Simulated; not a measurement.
All-electron atom: the plutonium ion Pu2+ in [Rn] 5f6 (the NIST ground configuration). All-electron calculation, scalar-relativistic Kohn-Sham, PBE, spin-polarised, spherical densities, finite nucleus; open shells are filled with parallel spins first (spin-orbit coupling, left out, can overturn this in heavy ions); Fermi nuclear charge, rms radius 5.8948 fm. Program: a radial shooting solver on a logarithmic mesh with Libxc functionals.

X-ray form factor f0, the Fourier transform of the density (f0(0) = 92):

sin(theta)/lambda (1/angstrom),f0 (electrons)
0.05,90.977
0.1,88.142
0.15,84.076
0.2,79.439
0.25,74.759
0.3,70.351
0.4,62.735
0.5,56.529
0.6,51.295
0.8,42.825
1,36.379
1.25,30.167
1.5,25.191
2,18.204

The calculation behind this needed 0.35 s (wall time) on one thread (processor not recorded).
